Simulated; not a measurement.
Results of a calculation; reference values are marked as such.
Th, configuration [Rn] 6d1 7s2 7p1 (not the ground configuration). Code: a radial shooting solver on a logarithmic mesh with Libxc functionals. Model: scalar-relativistic Kohn-Sham, PBE, spin-polarised, spherical densities, finite nucleus; open shells are filled with parallel spins first (spin-orbit coupling, left out, can overturn this in heavy ions); Fermi nuclear charge, rms radius 5.7848 fm.

Radial electron density D(r) = 4 pi r^2 rho(r):

```
   r/bohr * D(r) (the largest magnitude, 174, reaches the edge; | marks zero)
 0.000919 |     *
 0.001276 |        *
 0.001771 |            *
 0.002458 |                  *
 0.003413 |                         *
 0.004776 |                                *
  0.00663 |                                      *
 0.009203 |                                        *
  0.01278 |                                      *
  0.01774 |                                   *
  0.02482 |                                        *
  0.03445 |                                                   *
  0.04782 |                                                      *
  0.06639 |                                             *
  0.09216 |                                              *
   0.1279 |                                                    *
    0.179 |                                    *
   0.2485 |                                 *
    0.345 |                                  *
   0.4789 |                 *
   0.6648 |           *
   0.9229 |       *
    1.291 |   *
    1.793 | *
    2.489 |*
    3.455 *
    4.796 *
    6.658 *
    9.316 *
    12.93 *
```

D(r) has 4 maxima, at r = 0.00898, 0.0438, 0.122, 0.304 bohr, and minima at 0.0179, 0.0773, 0.215 bohr, inside which lie 1.85, 10.88, 30.00 electrons.

The calculation behind this took 0.35 s of wall time on one thread (processor not recorded).
